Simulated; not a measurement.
Values are calculated unless marked as measured or tabulated.
Lu I, 71 electrons, occupied as [Xe] 4f14 5d1 6s2 (the NIST ground configuration). Code: a radial shooting solver on a logarithmic mesh with Libxc functionals. Model: Dirac Kohn-Sham, PBE, spin-unpolarised, spherical densities, point nucleus; open shells are shared between the two j in proportion to 2j + 1.

Unscreened Slater integrals over Kohn-Sham orbitals (hartree). Large and small components are both included. Empty in this configuration: 6p1/2.

integral             value
F0(5d5/2,5d5/2)    0.30935
F2(5d5/2,5d5/2)    0.14452
F4(5d5/2,5d5/2)   0.090730
F0(5d5/2,5d3/2)    0.31855
F2(5d5/2,5d3/2)    0.14921
G2(5d5/2,5d3/2)    0.14907
G4(5d5/2,5d3/2)   0.093749
F0(5d5/2,6s1/2)    0.26802
G2(5d5/2,6s1/2)    0.10187
F0(5d5/2,4f7/2)    0.43041
F2(5d5/2,4f7/2)   0.080509
F4(5d5/2,4f7/2)   0.036457
G1(5d5/2,4f7/2)   0.037921
G3(5d5/2,4f7/2)   0.028671
G5(5d5/2,4f7/2)   0.021327
F0(5d5/2,6p1/2)    0.21307
G3(5d5/2,6p1/2)   0.050232
F0(5d3/2,5d3/2)    0.32848
F2(5d3/2,5d3/2)    0.15469
F0(5d3/2,6s1/2)    0.27346
G2(5d3/2,6s1/2)   0.098823
F0(5d3/2,4f7/2)    0.45324
F2(5d3/2,4f7/2)   0.089531
G3(5d3/2,4f7/2)   0.032825
G5(5d3/2,4f7/2)   0.024378
F0(5d3/2,6p1/2)    0.21583
G1(5d3/2,6p1/2)   0.072428
F0(6s1/2,6s1/2)    0.24782
F0(6s1/2,4f7/2)    0.32585
G3(6s1/2,4f7/2)  0.0096404
F0(6s1/2,6p1/2)    0.20475
G1(6s1/2,6p1/2)    0.12316
F0(4f7/2,4f7/2)     1.2858
F2(4f7/2,4f7/2)    0.60030
F4(4f7/2,4f7/2)    0.37465
F6(4f7/2,4f7/2)    0.26900
F0(4f7/2,6p1/2)    0.23981
G4(4f7/2,6p1/2)  0.0043125
F0(6p1/2,6p1/2)    0.17938

Timing: the calculation behind this took 0.24 s of wall time on one thread of Arm Neoverse V2. The host was shared, so the time is rough.
